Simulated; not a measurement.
Total energies of Si₃C₅ (the lowest singlet isomer of a short search) from the program at PBE0-D4/def2-TZVP, gas phase (1 Eh = 27.2114 eV = 2625.5 kJ/mol). The reference geometry is relaxed at PBE-D4/def2-SVP.

Cartesian coordinates in Å:
```
Si -0.2159 -2.5563 0.4012
Si 2.5473 -0.1782 0.4709
Si -1.8118 2.1251 -0.6778
C 0.6902 -0.8095 0.2583
C -0.7646 -0.9151 0.0249
C -0.1965 1.3180 -0.2602
C -1.2661 0.3975 -0.2871
C 1.0174 0.6186 0.0697
```

```tsv
state	geometry	energy (Eh)
charge 0 singlet	reference	-1058.29448
charge 1 doublet	reference	-1058.01374
charge 1 doublet	relaxed at PBE-D4/def2-SVP	-1058.02100
charge 0 triplet	relaxed at PBE-D4/def2-SVP	-1058.22484
charge 0 quintet	relaxed at PBE-D4/def2-SVP	-1058.14973
free Si atom (triplet)	–	-289.24943
free C atom (triplet)	–	-37.80537
```

(1) Work out the vertical ionisation energy to the doublet.

(2) How much does the charge 1 doublet relax, and what is the adiabatic ionisation energy?

(3) Which of the charge 0 states is lowest, and how far above it are the others?

(4) What is the binding energy per atom against free atoms?

(1) E(charge 1 doublet) − E(charge 0 singlet) = -1058.01374 − (-1058.29448) = 0.28074 Eh = 7.64 eV. For comparison, −ε of the highest occupied level is 6.05 eV at this level, 1.59 eV less.

(2) Relaxation: -1058.01374 − (-1058.02100) = 0.00726 Eh = 0.20 eV. Adiabatic ionisation energy: 0.27348 Eh = 7.44 eV, without zero-point energy. 

(3) The singlet. triplet: -1058.22484 − (-1058.29448) = 0.06964 Eh = 182.8 kJ/mol; quintet: -1058.14973 − (-1058.29448) = 0.14475 Eh = 380.0 kJ/mol. The quintet differs in its bonds from the reference.

(4) Atoms: 3 × (-289.24943) + 5 × (-37.80537) = -1056.77514 Eh. Binding: -1056.77514 − (-1058.29448) = 1.51934 Eh = 41.34 eV, or 5.17 eV for each of 8 atoms (no zero-point energy, no counterpoise term).

The structure comes from a short search, and lower isomers may exist.

Run times: 5 timed runs behind this (PBE0-D4/def2-TZVP single point; inputs of 8 atoms) took 10 to 21 s of wall time each (median 16 s), on 4 threads of Arm Neoverse V1. Launch command: `dft run in.yaml --threads 4 --pin off --events-out ev --progress --plain --max-ram 8704MiB`. The hosts were shared, and the program was a development build.
